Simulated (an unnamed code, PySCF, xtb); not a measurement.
Reaction R1 + 2 R2 → P1, each structure at its B3LYP-D3(BJ)/def2-SVP stationary point, reached from a drawn start (curvature not checked).
R1: H6O7Si2 (SMILES O[Si](O)(O)O[Si](O)(O)O), charge 0, multiplicity 1.
P1, F2H8O7Si2 (SMILES F.F.O[Si](O)(O)O[Si](O)(O)O) (charge 0, multiplicity 1):
```xyz
19

O      3.021     0.105     0.428
Si     1.560    -0.643     0.462
O      1.449    -1.753    -0.748
O      1.293    -1.179     1.975
O      0.408     0.564     0.106
Si    -1.117     0.536    -0.513
O     -1.498     1.993    -1.134
O     -1.116    -0.757    -1.547
O     -2.262     0.176     0.662
H      3.575    -0.102    -0.333
H      0.612    -1.735    -1.241
H      0.393    -1.521     2.130
H     -0.714     2.556    -1.298
H     -1.949    -1.035    -1.946
H     -2.680     0.937     1.087
F      1.069     2.806    -1.003
H      1.099     2.032    -0.454
F     -1.335    -1.872     1.849
H     -1.807    -1.109     1.517
```
R2: HF (SMILES F), charge 0, multiplicity 1.

| level | reaction energy (kcal/mol) |
|---|---|
| GFN1-xTB | -22.49 |
| HF/cc-pV(D+d)Z | -18.01 |
| HF/cc-pV(Q+d)Z | -7.81 |
| PBE/def2-TZVPP | -21.14 |
| PBE-D3(BJ)/def2-TZVPP | -24.13 |
| BLYP-D4/def2-TZVPP | -23.04 |
| r2SCAN-D3(BJ)/def2-TZVPP | -23.19 |
| r2SCAN-D4/def2-TZVPP | -23.10 |
| B3LYP-D3(BJ)/def2-TZVPP | -22.49 |
| B3LYP-D4/def2-TZVPP | -22.20 |
| PBE0/def2-TZVPP | -19.30 |
| PBE0-D3(BJ)/def2-TZVPP | -22.01 |
| PBE0-D4/def2-TZVPP | -21.94 |
| wB97X-V/def2-TZVPP | -20.90 |
| MP2/cc-pV(D+d)Z | -29.11 |
| MP2/cc-pV(T+d)Z | -21.66 |
| MP2/cc-pV(Q+d)Z | -19.21 |
| SCS-MP2/cc-pV(D+d)Z | -26.76 |
| CCSD/cc-pV(D+d)Z | -26.63 |
| CCSD(T)/cc-pV(D+d)Z | -28.27 |

P less R. No zero-point or thermal terms. One arrangement of each flexible species, with no search for the lowest. No counterpoise correction.

Frozen-core correlation throughout.

Programs: the unnamed code with Gaussian orbitals; PySCF for the D3/D4 terms; xtb for the GFN methods. No computed number here is a measurement.
